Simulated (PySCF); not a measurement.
**Structure elucidation problem**

The spectra below were simulated for a compound C₄H₁₁FOSi.

¹H NMR (400 MHz, computed): δ 4.72 (m, 2H), 3.88 (s, 3H), 1.39 (m, 6H).

¹³C{¹H} NMR (computed): δ 93.3 (C), 54.4 (CH3), 26.0 (CH3, 2C).

- σ from GIAO-PBE0/pcSseg-1
- structure optimised with GFN2-xTB
- program: PySCF
- relativity neglected, equivalent nuclei averaged, no solvent model, one computed conformer

Scale: TMS for ¹H (σref 31.72), ¹³C (σref 186.93) (reference shieldings calculated alike).

Task: Which candidate is it?
A. CO[SiH2]C(C)(C)F
B. CC(C)(CF)O[SiH3]
C. CC(C)O[Si@H](C)F

Result: A. 

The formula gives 0 degrees of unsaturation. 3 carbon signals for 4 carbons: some carbons are equivalent by symmetry or fast rotation. Carbon types of the structure: 1 × C, 3 × CH3, leaving 2 H on heteroatoms. δC 93.3: fully substituted sp3 carbon bonded to F and Si; deshielded by the electronegative neighbour. δC 54.4: methyl carbon bonded to O; pulled downfield by the heteroatom. δC 26.0: methyl carbon; aliphatic region, no heteroatom directly attached. δH 3.88: hydrogen on a methyl carbon bonded to O; its carbon carries O, an electronegative neighbour. δH 1.39: hydrogen on a methyl carbon.

The others: CC(C)O[Si@H](C)F would give 4 carbon signals, not 3; CC(C)(CF)O[SiH3] has carbons computed at 93.2, 74.4, 25.9, with a different DEPT pattern.

Splittings by ¹⁹F in the carbon and heteronuclear signals aren't shown, as no couplings were computed. Shifts are as computed. Against solution values, carbons near 30 ppm lie about +3 ppm off and those near 130 ppm about +5 ppm. Of 1211 compounds with measured shifts, 218 miss one by over three times the rms of a fit or turn the order of signals round; such compounds aren't used in these exercises. No couplings were computed; multiplicities are counted from neighbouring protons, with m where these are inequivalent, close in shift, in a saturated or five-membered ring or joined by F or P, and br s for small geminal =CH2 splittings.

Time and hardware: 3 timed runs behind this (PBE0/pcSseg-1 NMR shielding; inputs of 18 atoms) needed 27 to 35 s of wall time each, on one thread of Intel Xeon Platinum 8581C. The hosts were shared, so the times are rough.
